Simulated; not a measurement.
`CSBCl` + `CCO` → `CCOBCl` + CH₃SH  (ligand exchange at a B–S bond)

Calculated with an electronic-structure code (gas phase, PBE0-D4/def2-TZVP geometries, no zero-point term in ΔE). CCSD(T)/CBS adds triple-zeta CCSD(T) − MP2 to the extrapolated MP2 energy (def2 sets, frozen cores). This one scheme is used for every species. Each species was taken in one conformer, which may not be the lowest.

```csv
species,HF/def2-TZVPP energy (Eh)
`CSBCl`,-922.02337
`CCO`,-154.14878
`CCOBCl`,-638.44948
CH₃SH,-437.75225
```

Question: Work out ΔE.

Answer: ΔE = (-638.44948) + (-437.75225) − (-922.02337) − (-154.14878) = -0.02958 Eh = -0.80 eV. CCSD(T)/CBS gives -0.60 eV.

Largest T1 diagnostic among the species: 0.013.

From BLYP to BHLYP (50 % exact exchange), in def2-TZVPP and without D4, ΔE moves by −0.08 eV. At CCSD(T), def2-SVP lies −0.13 eV from the extrapolated value and def2-TZVPP −0.02 eV. Leaving LDA and LC-ωPBE aside and taking each functional with its dispersion term where it has one, the values, not all of them listed here, spread over 0.23 eV, from CAM-B3LYP-D4 to revPBE-D4. LDA lies −0.04 eV from PBE without D4.

Wall-clock times of runs on species here (6 to 11 atoms): LC-wPBE/def2-TZVPP single point (2 runs), 0.4 to 1.3 s each on 4 threads; PBE0-D4/def2-TZVP vibrational analysis (4 runs), 7.5 s to 2 min each on 2 to 4 threads. They ran on Intel Xeon 6975P-C or Intel Xeon Platinum 8581C (where recorded). Some hosts were shared, and the program was a development build.
